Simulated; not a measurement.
The numbers below are computed, except where a source is named.
Problem. Species: Po III. Configuration: [Hg] 6p2. Level of theory: Dirac Kohn-Sham, LDA (Slater exchange, Perdew-Wang correlation), spin-unpolarised, spherical densities, point nucleus; open shells fill j = l - 1/2 first (a radial shooting solver on a logarithmic mesh with Libxc functionals).

Spin-orbit splittings of the eigenvalues, e(l+1/2) - e(l-1/2), with zeta = 2 splitting/(2l+1) and mean radii in bohr:

shell  occ.  splitting (eV)  zeta (eV)  <r> j=l-1/2  <r> j=l+1/2
2p        6            2454       1636      0.05293      0.06210
3p        6           551.4      367.6       0.1588       0.1755
3d       10               ?          ?       0.1521       0.1572
4p        6           137.1      91.37       0.3705       0.4056
4d       10           25.57      10.23       0.4081       0.4192
4f       14           5.983      1.709       0.4261       0.4322
5p        6           27.41      18.28       0.8583       0.9466
5d       10           3.480      1.392        1.150        1.189
5f        0         0.01844   0.005267        4.885        4.922
6p        2           3.206      2.137        2.307        2.562
6d        0          0.2503     0.1001        3.829        3.925
7p        0          0.6938     0.4625        5.374        5.835

Estimate the 3d splitting.

Solution. 116.5 eV (zeta = 46.59 eV).

Cost: the calculation behind this took 0.29 s on one thread (processor not recorded).
